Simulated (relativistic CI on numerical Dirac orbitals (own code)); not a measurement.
Rg LV: computed level list

Method of calculation: Dirac-Coulomb-Breit CI, separate exchange-only KLI orbitals for each configuration, a model potential for QED, unscaled Slater integrals (own radial code, finite nucleus).

Configurations in the expansion (outside the closed core [Ar] 3d10): 4s2 4p6 4d10 4f11, 4s2 4p6 4d9 4f12, 4s2 4p6 4d8 4f13, 4s2 4p6 4d10 4f10 5s, 4s2 4p6 4d10 4f9 5s2, 4s2 4p5 4d10 4f12, 4s2 4p6 4d10 4f10 5p, 4s2 4p6 4d10 4f10 5d, 4s2 4p4 4d10 4f13, 4s 4p6 4d10 4f12, 4s2 4p5 4d9 4f13, 4p6 4d10 4f13, 4s 4p6 4d9 4f13, 4s 4p5 4d10 4f13, 4s 4p6 4d10 4f11 5s, 4p6 4d10 4f12 5s. Levels of other configurations are missing.

```
No.         Configuration  Term     J  E (10³ cm⁻¹)   %  Lifetime (s)      jj configuration (%)
 41     4s2 4p6 4d10 4f11   2F°   5/2        1057.3  57      6.17e-07      4f5/2^3 4f7/2^8 (98)
 42  4s2 4p6 4d10 4f10 5s    6I  17/2        3749.9  50      8.71e-07           4f7/2^4 5s (97)
 43  4s2 4p6 4d10 4f10 5s    4I  15/2        3776.8  37      3.23e-07           4f7/2^4 5s (98)
 44  4s2 4p6 4d10 4f10 5s    4G  11/2        3824.3  48      2.67e-07           4f7/2^4 5s (98)
 45  4s2 4p6 4d10 4f10 5s    2D   5/2        3839.5  28      1.45e-07           4f7/2^4 5s (99)
 46  4s2 4p6 4d10 4f10 5s    2G   9/2        3841.5  32      1.05e-07           4f7/2^4 5s (98)
 47  4s2 4p6 4d10 4f10 5s    2D   3/2        3847.5  37      1.80e-07           4f7/2^4 5s (99)
 48  4s2 4p6 4d10 4f10 5s    4H  13/2        3872.1  47      1.56e-07           4f7/2^4 5s (94)
 49  4s2 4p6 4d10 4f10 5s    4F   9/2        3892.0  52      1.13e-07           4f7/2^4 5s (95)
 50  4s2 4p6 4d10 4f10 5s    2H  11/2        3892.3  32      8.23e-08           4f7/2^4 5s (94)
 51  4s2 4p6 4d10 4f10 5s    4F   9/2        3900.7  38      1.30e-07           4f7/2^4 5s (97)
 52  4s2 4p6 4d10 4f10 5s    2F   7/2        3907.1  32      1.14e-07           4f7/2^4 5s (96)
 53  4s2 4p6 4d10 4f10 5s    2F   7/2        3912.6  28      6.03e-08           4f7/2^4 5s (96)
 54  4s2 4p6 4d10 4f10 5s    2D   5/2        3960.7  30      1.77e-08           4f7/2^4 5s (93)
 55  4s2 4p6 4d10 4f10 5s    2D   3/2        3968.2  36      2.68e-08           4f7/2^4 5s (93)
 56      4s2 4p6 4d9 4f12    4K  17/2        3995.9  95      4.95e-12      4d5/2^5 4f7/2^6 (97)
 57      4s2 4p6 4d9 4f12    4G  11/2        3997.6  45      1.25e-12      4d5/2^5 4f7/2^6 (99)
 58      4s2 4p6 4d9 4f12    4H  13/2        4017.2  60      2.51e-12      4d5/2^5 4f7/2^6 (99)
 59  4s2 4p6 4d10 4f10 5s    6I  15/2        4039.4  64      1.16e-08   4f5/2^5 4f7/2^5 5s (97)
 60  4s2 4p6 4d10 4f10 5s    4I  13/2        4056.5  39      4.09e-07   4f5/2^5 4f7/2^5 5s (98)
 61      4s2 4p6 4d9 4f12    2D   5/2        4062.0  44      6.05e-13      4d5/2^5 4f7/2^6 (99)
 62  4s2 4p6 4d10 4f10 5s    4P   1/2        4068.7  40      7.80e-09           4f7/2^4 5s (89)
 63      4s2 4p6 4d9 4f12    4I  15/2        4070.3  75      3.55e-13      4d5/2^5 4f7/2^6 (99)
 64  4s2 4p6 4d10 4f10 5s    6I  17/2        4073.1  38      1.17e-07   4f5/2^5 4f7/2^5 5s (95)
 65  4s2 4p6 4d10 4f10 5s    4I  15/2        4091.0  38      3.65e-09   4f5/2^5 4f7/2^5 5s (98)
 66      4s2 4p6 4d9 4f12    2G   9/2        4100.1  58      1.40e-12      4d5/2^5 4f7/2^6 (98)
 67  4s2 4p6 4d10 4f10 5s    6F  11/2        4104.9  42      4.41e-08   4f5/2^5 4f7/2^5 5s (96)
 68      4s2 4p6 4d9 4f12    2F   7/2        4109.8  63      8.16e-13      4d5/2^5 4f7/2^6 (97)
 69  4s2 4p6 4d10 4f10 5s    6G  13/2        4111.4  37      1.26e-07   4f5/2^5 4f7/2^5 5s (97)
 70  4s2 4p6 4d10 4f10 5s    6F   9/2        4113.0  28      5.78e-09   4f5/2^5 4f7/2^5 5s (98)
 71  4s2 4p6 4d10 4f10 5s    6F   7/2        4114.4  28      4.44e-10   4f5/2^5 4f7/2^5 5s (98)
 72  4s2 4p6 4d10 4f10 5s    4L  19/2        4114.7  78      1.61e-06  4f5/2^5 4f7/2^5 5s (100)
 73  4s2 4p6 4d10 4f10 5s    4F   9/2        4121.1  29      2.88e-08   4f5/2^5 4f7/2^5 5s (97)
 74  4s2 4p6 4d10 4f10 5s    6S   5/2        4122.7  32      4.37e-08   4f5/2^5 4f7/2^5 5s (97)
 75  4s2 4p6 4d10 4f10 5s    4D   1/2        4123.8  54      6.37e-09   4f5/2^5 4f7/2^5 5s (99)
 76  4s2 4p6 4d10 4f10 5s    4F   7/2        4128.4  35      1.76e-08   4f5/2^5 4f7/2^5 5s (99)
 77  4s2 4p6 4d10 4f10 5s    2L  17/2        4132.6  55      2.57e-07  4f5/2^5 4f7/2^5 5s (100)
 78  4s2 4p6 4d10 4f10 5s    6G  11/2        4133.8  27      7.64e-10   4f5/2^5 4f7/2^5 5s (96)
 79  4s2 4p6 4d10 4f10 5s    2D   3/2        4134.6  26      4.00e-08   4f5/2^5 4f7/2^5 5s (99)
 80  4s2 4p6 4d10 4f10 5s    4F   5/2        4140.4  29      8.53e-08   4f5/2^5 4f7/2^5 5s (98)
 81  4s2 4p6 4d10 4f10 5s    4S   3/2        4142.0  34      1.84e-08   4f5/2^5 4f7/2^5 5s (99)
 82  4s2 4p6 4d10 4f10 5s    4G  11/2        4145.3  30      6.84e-10   4f5/2^5 4f7/2^5 5s (94)
 83  4s2 4p6 4d10 4f10 5s    4M  21/2        4146.9  81                 4f5/2^5 4f7/2^5 5s (99)
 84  4s2 4p6 4d10 4f10 5s    4I  15/2        4147.4  53      5.16e-08   4f5/2^5 4f7/2^5 5s (98)
 85      4s2 4p6 4d9 4f12    2H  11/2        4148.8  51      2.84e-13      4d5/2^5 4f7/2^6 (98)
```

Energies count from the lowest computed level; ° marks odd parity; lifetimes are radiative, by E1, M1, E2, M2 decay to levels of this space only. Filled j subshells are mostly left out of the jj labels.

The mean weight of the leading LS term, summed over parents, in these 45 levels is 44 %, and that of the leading jj configuration (from the same eigenvectors) 97 %, so jj coupling describes them better and the LS labels are nominal.

At this charge energies of transitions that change n are usually good to better than 1 %, and those within a shell (Δn = 0) to a few per cent.

LS names give the leading component of a level, which can be under half, so a name can repeat, a term be missing and a line seem to break the LS rules.

Cost: the calculation behind this needed 1.4 s on one thread (processor not recorded).
